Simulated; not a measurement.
`[CH3][Ta]([NH2])(=[S])[Cl]` + H₂O → `[NH2][Ta]([OH])(=[S])[Cl]` + CH₄ at 400 K and 1 bar (formal hydrolysis of a Ta–C bond).

Program: an electronic-structure code. Geometries: PBE0-D4/def2-TZVP. ΔE: electronic, gas phase. CCSD(T)/CBS is the MP2 limit (def2-TZVPP, def2-QZVPP) plus CCSD(T) − MP2 in def2-TZVPP, frozen cores. This one scheme is used for every species. def2 core potentials past Kr. For Ta outer-core shells are correlated without core-valence functions, which leaves a few kJ/mol of doubt a bond. One conformer a species, not always the lowest.

```
                     species  CCSD(T)/CBS energy (Eh)  H − E (kJ/mol)  S (J/(mol·K))
`[CH3][Ta]([NH2])(=[S])[Cl]`              -1010.37366           205.1          431.0
                         H₂O                -76.37941            69.8          198.6
 `[NH2][Ta]([OH])(=[S])[Cl]`              -1046.34802           145.0          415.2
                         CH₄                -40.46206           131.3          197.2
```

H − E and S are ideal-gas, rigid-rotor, harmonic terms from PBE0-D4/def2-TZVP, for one conformer and one mirror image of each species. 1 Eh = 2625.50 kJ/mol, R = 8.31446 J/(mol·K).

Question: By hand: ΔE, ΔH, ΔS and ΔG.

Answer: ΔE = (-1046.34802) + (-40.46206) − (-1010.37366) − (-76.37941) = -0.05701 Eh = -149.7 kJ/mol. Δ(H − E) = 145.0 + 131.3 − 205.1 − 69.8 = 1.4, so ΔH = -148.3 kJ/mol. ΔS = 415.2 + 197.2 − 431.0 − 198.6 = -17.2 J/(mol·K). ΔG = -148.3 − 400 × (-17.2)/1000 = -141.4 kJ/mol.

Question: By hand: the equilibrium constant, and the temperature at which ΔG would vanish if ΔH and ΔS stayed fixed.

Answer: log₁₀ K = −ΔG/(RT ln 10) = 18.5. ΔG = 0 at ΔH/ΔS = 8622 K, far beyond where these terms or the molecules hold.

ΔH outweighs TΔS. A doubt of 5 kJ/mol in ΔE shifts log₁₀ K by 0.7 here. Other conformers and mirror images would add mixing entropy, several J/(mol·K) or more a flexible species. These are equilibria of isolated gas molecules and say nothing of rates. Largest T1 diagnostic: 0.020 (customary marks: 0.02 for closed shells, 0.045 for open ones).

Wall-clock times of runs on species here (3 to 10 atoms): PBE0-D4/def2-TZVPP single point (4 runs), 0.2 to 22 s each on 2 to 4 threads, plus one NVIDIA H100 GPU for one of the runs; PBE0-D4/def2-TZVP vibrational analysis (4 runs), 0.8 s to 3.3 min each on 2 to 4 threads, plus one NVIDIA H100 GPU for one of the runs. They ran on AMD EPYC 7R13 or Arm Neoverse V2 (where recorded). Some hosts and some GPUs were shared, so the times are rough. The program was a development build.
